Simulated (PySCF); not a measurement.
## Spinor energies of Cm⁶⁰⁺ (curium, charge +60)

Start: [Kr]. Calculated with PySCF 2.14 in an even-tempered Gaussian basis (16 s from 11 bohr⁻², ratio 2.8; 14 p from 14 bohr⁻², ratio 2.8; 9 d from 24 bohr⁻², ratio 2.8; 4 f from 61 bohr⁻², ratio 3): generalised Hartree-Fock with the X2C-1e Hamiltonian and a Gaussian nucleus; spin-orbit coupling (SO) screened by Boettger's factors.

| spinor shell | electrons | ε, screened SO (eV) | weight of nominal j (screened SO) | rms radius, screened SO (bohr) |
| --- | --- | --- | --- | --- |
| 1s1/2 | 2 | -132541.1 | 1.000 | 0.0143 |
| 2s1/2 | 2 | -28231.4 | 1.000 | 0.0579 |
| 2p1/2 | 2 | -27371.1 | 1.000 | 0.0483 |
| 3s1/2 | 2 | -9792.1 | 1.000 | 0.147 |
| 3p1/2 | 2 | -9414.6 | 1.000 | 0.139 |
| 3p3/2 | 4 | -8253.4 | 1.000 | 0.157 |
| 3d3/2 | 4 | -7685.2 | 1.000 | 0.135 |
| 3d5/2 | 6 | -7453.5 | 1.000 | 0.140 |
| 4s1/2 | 2 | -4620.1 | 1.000 | 0.307 |
| 4p1/2 | 2 | -4454.7 | 1.000 | 0.297 |
| 4p3/2 | 4 | -4071.4 | 1.000 | 0.321 |

(1) Where does 2p3/2 lie, and what is the 2p spin-orbit splitting (screened SO)?

```tsv
quantity	screened SO
E (hartree)	-28354.84426
M_J	0
⟨J²⟩	0.000
⟨L²⟩	0.258
⟨S²⟩	0.258
```

Breit and QED terms are absent; they matter most for the inner s and p1/2 levels.

Densities and radii are taken from the X2C orbitals without a picture-change correction, which distorts them close to the nucleus.

## Answers

(1) At -22624.3 eV, 4746.8 eV above 2p1/2.
